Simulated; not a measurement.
Values are calculated unless marked as measured or tabulated.
All-electron atom: the dubnium ion Db+ in [Rn] 5f14 6d2 7s2 (the NIST ground configuration).

Level of theory: Dirac Kohn-Sham, PBEsol, spin-unpolarised, spherical densities, finite nucleus; open shells are shared between the two j in proportion to 2j + 1; Fermi nuclear charge, rms radius 5.96 fm (estimated from 0.836 A^(1/3) + 0.57 fm) (a radial shooting solver on a logarithmic mesh with Libxc functionals).

Energy parts (hartree):
| part | energy |
|---|---|
| total | -39709.8529 |
| kinetic | 53101.8145 |
| electron-nucleus | -106646.9715 |
| Hartree | 14443.0438 |
| exchange-correlation | -607.7397 |

Orbitals (lengths in bohr, moments of r in powers of bohr; <r^-3> diverges for s and p1/2; r(90%) holds 90 % of the orbital's charge):
orbital  occ.  eigenvalue (hartree)  r(90%)      <r>  <r^-3>  small-component weight
1s1/2       2             -5917.917  0.0209  0.01107       -                1.75e-01
2s1/2       2             -1166.248  0.0729  0.04548       -                4.24e-02
2p1/2       2             -1132.525  0.0621  0.03593       -                4.28e-02
2p3/2       4             -854.4227  0.0784  0.04810   57750                3.38e-02
3s1/2       2             -306.6206   0.177   0.1195       -                1.48e-02
3p1/2       2             -290.5377   0.169   0.1111       -                1.48e-02
3p3/2       4             -224.3024   0.199   0.1328   15210                1.22e-02
3d3/2       4             -199.0467   0.177   0.1136    2743                1.21e-02
3d5/2       6             -186.8515   0.185   0.1197    1928                1.15e-02
4s1/2       2             -84.26075   0.368   0.2571       -                5.65e-03
4p1/2       2             -76.59638   0.367   0.2532       -                5.57e-03
4p3/2       4             -58.22439   0.424   0.2938    4312                4.54e-03
4d3/2       4             -46.19502   0.423   0.2862   751.1                4.32e-03
4d5/2       6             -43.03887   0.438   0.2975   510.8                4.09e-03
4f5/2       6             -27.19074   0.425   0.2782   135.6                3.74e-03
4f7/2       8             -26.28931   0.433   0.2835   124.3                3.65e-03
5s1/2       2             -20.42644   0.727   0.5161       -                2.04e-03
5p1/2       2             -17.14354   0.750   0.5283       -                1.94e-03
5p3/2       4             -12.16697   0.869   0.6119    1159                1.53e-03
5d3/2       4              -7.37318   0.956   0.6598   176.7                1.30e-03
5d5/2       6              -6.64831   0.996   0.6873   117.4                1.21e-03
6s1/2       2              -3.38066    1.58    1.113       -                5.23e-04
6p1/2       2              -2.33591    1.75    1.218       -                4.33e-04
6p3/2       4              -1.49758    2.14    1.483   179.5                2.91e-04
5f5/2       6              -1.23861    1.38   0.8877   19.33                7.47e-04
5f7/2       8              -1.11594    1.43   0.9141   17.20                7.11e-04
7s1/2       2              -0.49310    4.18    2.898       -                7.33e-05
6d3/2     0.8              -0.42441    3.38    2.195   12.82                1.27e-04
6d5/2     1.2              -0.37462    3.64    2.356   7.775                1.09e-04

The highest occupied level is 6d5/2 at -10.194 eV. For comparison, the ionisation energy in NIST's Atomic Spectra Database is 14 eV (theoretical). In exact Kohn-Sham theory the highest level is minus the ionisation energy, but local and semilocal functionals leave it too shallow, through self-interaction and a potential that decays too fast; potentials with the right tail come closer. The density falls to 0.001 e/bohr^3 at r = 4.51 bohr. The electron density at the nucleus is 1.875e+07 e/bohr^3. Summed over all electrons, <r^2> = 72.17 bohr^2, which gives a Langevin (diamagnetic) susceptibility term of -57.2 x 10^-6 cm^3/mol.

Beside tabulated values, note that spin-unpolarised runs miss the spin-polarisation part of the exchange energy of open shells.

The run behind this took 0.29 s on one thread (processor not recorded).
